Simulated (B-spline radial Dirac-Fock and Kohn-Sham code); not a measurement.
Compton profile of Po⁵⁹⁺

System: polonium as Po⁵⁹⁺, configuration [Ar] 3d7.

The computed values come from a radial finite-basis atomic code: the impulse approximation on configuration-average Dirac-Fock orbitals. pz is in atomic units of momentum; subshell profiles are per electron, for a selection of subshells; open shells are spread over both j values by their weights.

| pz | J total | J 2s1/2 | J 2p3/2 | J 3d3/2 | J 3d5/2 |
| --- | --- | --- | --- | --- | --- |
| 0 | 0.7178 | 0.0302 | 0.0168 | 0.0258 | 0.0265 |
| 0.97 | 0.7153 | 0.0301 | 0.0168 | 0.0258 | 0.0265 |
| 1.4 | 0.7125 | 0.0300 | 0.0168 | 0.0258 | 0.0265 |
| 2.1 | 0.7059 | 0.0297 | 0.0168 | 0.0258 | 0.0265 |
| 3 | 0.6935 | 0.0292 | 0.0168 | 0.0258 | 0.0265 |
| 4.4 | 0.6657 | 0.0281 | 0.0168 | 0.0258 | 0.0265 |
| 6.4 | 0.6100 | 0.0259 | 0.0167 | 0.0256 | 0.0262 |
| 9.4 | 0.5034 | 0.0217 | 0.0163 | 0.0242 | 0.0247 |
| 14 | 0.3404 | 0.0147 | 0.0151 | 0.0189 | 0.0189 |
| 20 | 0.1978 | 0.00739 | 0.0123 | 0.0101 | 0.00979 |
| 29 | 0.09610 | 0.00210 | 0.00740 | 0.00287 | 0.00260 |
| 43 | 0.03732 | 0.000754 | 0.00261 | 0.000370 | 0.000306 |
| 63 | 0.01326 | 0.000670 | 0.000544 | 2.95e-05 | 2.14e-05 |
| 91 | 0.004561 | 0.000343 | 7.81e-05 | 1.92e-06 | 1.15e-06 |
| 130 | 0.001451 | 0.000116 | 9.22e-06 | < 1e-6 | < 1e-6 |

J(0) = 0.7178. The 3p3/2 subshell gives the largest part, 22 %.

Mean momentum ⟨p⟩ by subshell (a.u.): 1s1/2 94.4, 2s1/2 33.8, 2p1/2 44.2, 2p3/2 37.4, 3s1/2 17.7, 3p1/2 21.0, 3p3/2 19.1, 3d3/2 22.8, 3d5/2 22.1.
